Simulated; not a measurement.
The numbers below are computed, except where a source is named.
Species: Bk2.75+. Configuration: [Rn] 5f7.25 6d1 (fractional occupations, a model configuration).

Level of theory: scalar-relativistic Kohn-Sham, r2SCAN, spin-unpolarised, spherical densities, finite nucleus; meta-GGA in the generalised Kohn-Sham scheme; Fermi nuclear charge, rms radius 5.82 fm (estimated from 0.836 A^(1/3) + 0.57 fm) (a radial shooting solver on a logarithmic mesh with Libxc functionals).

Energy parts (hartree):
| part | energy |
|---|---|
| total | -32050.2597 |
| kinetic | 38548.0217 |
| electron-nucleus | -81814.4832 |
| Hartree | 11735.1490 |
| exchange-correlation | -518.9472 |

Orbitals (lengths in bohr, moments of r in powers of bohr; <r^-3> diverges for s and p1/2):
| orbital | occ. | eigenvalue (hartree) | <r^-3> | <1/r> | <r^4> |
|---|---|---|---|---|---|
| 1s | 2 | -4859.462 | - | 135.3 | 1.472e-07 |
| 2s | 2 | -929.8617 | - | 31.95 | 0.00001960 |
| 2p | 6 | -757.7463 | 59720 | 25.86 | 0.00001889 |
| 3s | 2 | -240.1768 | - | 11.73 | 0.0006881 |
| 3p | 6 | -192.8416 | 14820 | 10.03 | 0.0008570 |
| 3d | 10 | -154.9125 | 1560 | 9.234 | 0.0006682 |
| 4s | 2 | -64.22204 | - | 5.128 | 0.01350 |
| 4p | 6 | -48.74500 | 4011 | 4.454 | 0.01924 |
| 4d | 10 | -34.23138 | 389.5 | 4.018 | 0.02385 |
| 4f | 14 | -19.30201 | 88.78 | 3.676 | 0.02531 |
| 5s | 2 | -15.48032 | - | 2.343 | 0.2298 |
| 5p | 6 | -10.58867 | 996.5 | 2.010 | 0.3812 |
| 5d | 10 | -5.67881 | 81.53 | 1.690 | 0.7392 |
| 5f | 7.25 | -1.18559 | 9.919 | 1.165 | 4.714 |
| 6s | 2 | -3.07140 | - | 1.012 | 5.248 |
| 6p | 6 | -1.86972 | 166.8 | 0.8046 | 12.21 |
| 6d | 1 | -0.79936 | 7.804 | 0.5425 | 61.32 |

The highest occupied level is 6d at -21.752 eV. Summed over all electrons, <r^2> = 53.75 bohr^2, which gives a Langevin (diamagnetic) susceptibility term of -42.6 x 10^-6 cm^3/mol. The density falls to 0.001 e/bohr^3 at r = 3.67 bohr. The electron density at the nucleus is 1.054e+07 e/bohr^3 (large components only).

Cost: the calculation behind this needed 0.17 s of wall time on one thread (processor not recorded).
